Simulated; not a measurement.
The gradient vanishes at this geometry of H6S2Si2 (drawn as [SiH3]SS[SiH3]).

```xyz
10

Si     2.6894     0.0555     0.0000
S      0.6828    -0.7658     0.0000
S     -0.6828     0.7658     0.0000
Si    -2.6894    -0.0555     0.0000
H      3.0131    -1.4291     0.0000
H      2.1341     1.4589     0.0000
H      4.1517     0.4844     0.0000
H     -3.0131     1.4291     0.0000
H     -2.1341    -1.4589     0.0000
H     -4.1517    -0.4844     0.0000
```
Charge 0, spin multiplicity 1.

**Question.** Is this stationary point a minimum or a saddle point for PBE0/def2-TZVP, restricted? Give the evidence from the Hessian.

**Answer.** Saddle of order 2, 1061i, 1013i cm⁻¹. Vibrational wavenumbers (cm⁻¹): 1061i, 1013i, 9, 90, 162, 276 (the lowest ones). The lowest imaginary mode moves mainly H7, H10, H8, H5, H9. Stepping along it and relaxing lowers the energy by 500.2 kJ/mol: the bonds are kept (that point against this one: sorted bond angles differing by up to 64°; Si–S–S–Si torsions 98° against 180°), and the point group is then C2 (minimum).
